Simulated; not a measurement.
Results of a calculation; reference values are marked as such.
Species: Lv. Configuration: [Rn] 5f14 6d9 7s2 7p4 7d1 (a chosen configuration; the ground configuration is not known).

Code: a radial shooting solver on a logarithmic mesh with Libxc functionals. Model: scalar-relativistic Kohn-Sham, LDA (Slater exchange, Perdew-Wang correlation), spin-polarised, spherical densities, point nucleus; open shells are filled with parallel spins first (spin-orbit coupling, left out, can overturn this in heavy ions).

Energy parts (eV):
| part | energy |
|---|---|
| total | -1411725.18 |
| kinetic | 1994693.26 |
| electron-nucleus | -3879273.02 |
| Hartree | 492153.95 |
| exchange-correlation | -19299.37 |

Orbitals (lengths in bohr, moments of r in powers of bohr; r(90%) holds 90 % of the orbital's charge):
orbital  occ.  eigenvalue (eV)  r(90%)      <r^4>      <r^2>
1s up       1        -214485.7  0.0174  4.731e-08  0.0001204
1s down     1        -214485.7  0.0174  4.731e-08  0.0001204
2s up       1        -44541.95  0.0605  5.605e-06   0.001748
2s down     1        -44541.88  0.0605  5.605e-06   0.001748
2p up       3        -32104.56  0.0655  7.710e-06   0.001945
2p down     3        -32104.49  0.0655  7.710e-06   0.001945
3s up       1        -12043.63   0.148  0.0002034    0.01153
3s down     1        -12043.58   0.148  0.0002034    0.01153
3p up       3        -8753.373   0.168  0.0003332    0.01457
3p down     3        -8753.325   0.168  0.0003332    0.01457
3d up       5        -6990.814   0.160  0.0002729    0.01255
3d down     5        -6990.754   0.160  0.0002729    0.01255
4s up       1        -3516.878   0.306   0.003792    0.05157
4s down     1        -3516.805   0.306   0.003792    0.05157
4p up       3        -2458.349   0.353   0.006687    0.06811
4p down     3        -2458.278   0.353   0.006686    0.06811
4d up       5        -1789.438   0.372   0.008162    0.07362
4d down     5        -1789.360   0.372   0.008161    0.07362
4f up       7        -1186.988   0.363   0.007239    0.06590
4f down     7        -1186.914   0.363   0.007239    0.06589
5s up       1        -960.8295   0.588    0.05313     0.1960
5s down     1        -960.6896   0.588    0.05313     0.1960
5p up       3        -605.2813   0.697     0.1040     0.2725
5p down     3        -605.1429   0.697     0.1039     0.2725
5d up       5        -357.8952   0.795     0.1740     0.3463
5d down     5        -357.7384   0.794     0.1738     0.3461
6s up       1        -203.4236    1.17     0.8284     0.7737
6s down     1        -203.0015    1.17     0.8258     0.7726
5f up       7        -134.2079   0.955     0.3600     0.4732
5f down     7        -133.9819   0.954     0.3585     0.4725
6p up       3        -102.7455    1.48      2.117      1.222
6p down     3        -102.0945    1.48      2.105      1.219
6d up       5         -33.9461    2.02      7.259      2.165
6d down     4         -33.0671    2.01      7.140      2.150
7s up       1         -28.4198    2.68      22.72      3.959
7s down     1         -27.2981    2.67      22.49      3.935
7p up       3          -9.6430    4.02      113.8      8.563
7p down     1          -8.4285    4.09      122.0      8.777
7d up       1          -0.7922    11.1       6408      57.55
7d down     0          -0.3386    14.9      20620      101.4

The highest occupied level is 7d up at -0.792 eV. Spin moment in Bohr magnetons: 4.

The run behind this took 0.6 s of wall time on one thread (processor not recorded).
